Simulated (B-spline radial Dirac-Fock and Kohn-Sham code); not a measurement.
Dipole and non-dipole photoemission parameters of Lr³⁺ 6p1/2

System: Lr³⁺, [Rn] 5f14; threshold 76.86 eV (orbital energy of the model). These are calculated numbers from a radial atomic solver; the model is Dirac-Hartree-Slater photoionisation with a Latter tail; cross sections with all multipoles, angular parameters from the dipole term and its interference with E2.

```csv
hν (eV),σ (kb),β,γ,δ
85.7,1280,1.922,0.077,-0.002
86.6,1240,1.922,0.085,-0.002
115,529,1.814,0.252,-0.005
124,425,1.766,0.284,-0.005
150,241,1.611,0.338,-0.003
164,184,1.521,0.351,-0.002
188,122,1.364,0.352,0.002
197,106,1.306,0.349,0.003
265,45.5,0.906,0.266,0.018
300,32.4,0.723,0.211,0.026
432,12.5,0.183,0.050,0.049
474,10.0,0.088,0.033,0.052
545,7.37,0.008,0.048,0.053
568,6.77,0.000,0.063,0.053
800,3.76,0.195,0.333,0.033
1253.6,2.16,0.809,0.744,-0.005
1320,2.04,0.878,0.772,-0.009
1450,1.84,0.996,0.808,-0.015
1460,1.82,1.004,0.810,-0.015
1790,1.46,1.221,0.822,-0.023
2290,1.10,1.418,0.736,-0.028
2630,0.928,1.501,0.651,-0.029
2984.4,0.793,1.562,0.560,-0.028
5414.7,?,?,?,?
6670,0.256,1.724,0.045,-0.020
9251.7,0.149,1.719,0.033,-0.018
12000,0.0944,1.699,0.149,-0.016
12900,0.0827,1.691,0.202,-0.015
```

Question: Give the values at Cr Kα (5414.7 eV).

Answer: σ = 0.352 kb, β = 1.710, γ = 0.132, δ = -0.022.
